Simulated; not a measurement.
Molecule: H₄S₂, charge 1, multiplicity 2. It need not be the lowest isomer of its formula. 
Geometry from a B3LYP-D3(BJ)/def2-TZVP optimisation:
```
S
H 1 1.3503
H 1 1.3503 2 92.89
S 1 2.8638 2 89.55 3 -89.57
H 4 1.3503 1 89.55 2 -87.85
H 4 1.3503 5 92.89 1 89.57
```
Charge +1, spin multiplicity 2.

Wanted: vertical electron affinity (to the singlet state of charge +0; a negative value means that the extra electron is unbound and the number depends on the basis; each state is the SCF solution reached for its spin), in eV. Correlated levels leave the core frozen unless marked. Open shells are spin-unrestricted. No spin-orbit coupling. No relativistic terms. CBS(X,Y): correlation extrapolated as X^-3; Hartree-Fock from the larger set. [CCSD(T)-MP2]/basis is that difference in the basis named.

| level | program | vertical electron affinity (eV) | minus last row |
|---|---|---|---|
| HF/aug-cc-pV(D+d)Z | unnamed code | 7.27 | -1.03 |
| HF/aug-cc-pV(Q+d)Z | unnamed code | 7.26 | -1.04 |
| BHLYP/def2-TZVPD | unnamed code | 7.89 | -0.41 |
| CAM-B3LYP/def2-TZVPD | unnamed code | 8.02 | -0.28 |
| B2PLYP/def2-TZVPD | unnamed code | 7.93 | -0.37 |
| RI-MP2/aug-cc-pV(T+d)Z | unnamed code | 8.20 | -0.10 |
| RI-MP2/def2-QZVPPD | unnamed code | 8.24 | -0.06 |
| RI-MP2/CBS(aug-cc-pV(T+d)Z,aug-cc-pV(Q+d)Z) | unnamed code | 8.31 | 0.01 |
| SCS-MP2/aug-cc-pV(D+d)Z | unnamed code | 7.99 | -0.31 |
| RI-MP2/CBS(aug-cc-pV(T+d)Z,aug-cc-pV(Q+d)Z)+[CCSD(T)-MP2]/aug-cc-pV(T+d)Z | unnamed code | 8.30 | 0.00 |
